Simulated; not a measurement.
PBE against PBE0 for F5Si2 (SMILES F[Si](F)[Si](F)(F)F), multiplicity 2. Each level is taken at its own relaxed geometries (where no basis is named, def2-TZVP; DFT functionals carry a dispersion term only where D3 is named).

The structure compared is the lowest at PBE0 among those that both levels reach and that pass the checks made (modes over 15 cm⁻¹, clear bonding, no singlet with degenerate open orbitals and, where defined, T1 under 0.022 for singlets or 0.03 for open shells and <S²> within 0.1 of the pure value). Its geometry at PBE0:

```xyz
7

F      1.9926    -1.1290     0.7524
Si     1.3725    -0.2687    -0.4354
F      2.0772     1.1585    -0.3923
Si    -0.9406     0.0229    -0.0240
F     -1.3109     0.7254     1.3381
F     -1.5543     0.8830    -1.1947
F     -1.6366    -1.3921    -0.0439
```
Charge 0, spin multiplicity 2.

```csv
quantity,PBE,PBE0,PBE − PBE0
mean F–Si bond (Å),1.604,1.583,+0.021
mean Si–Si bond (Å),2.387,2.367,+0.020
highest mode (cm⁻¹),929,979,-50
harmonic zero-point energy (kcal/mol),9.43,9.97,-0.55
```

The ab initio and DFT runs are unrestricted. Only some starts were tried; other isomers or loose complexes may lie lower. Modes are matched by rank, not by symmetry. 

PBE0 is itself an approximate functional, so these are differences between two approximations. Differences are taken before rounding.
Like structures have the same bonds, angles within 12° and torsions within 30°; open shells and d-metal species must also agree within 0.045 Å and 12 % in the top mode, and such a diatomic may not be both longer by over 0.015 Å and stiffer by over 3 % at one level, to screen out the grossest mismatches of electronic state.
Bonds are judged by distance (1.2 times the sum of covalent radii, 1.32 for bridging hydrogen, 1.5 where pieces are held stiffly; atoms across a flat four-ring of two O, N, S or halogen bridges, and doubly bridged s-block atoms, are not joined).
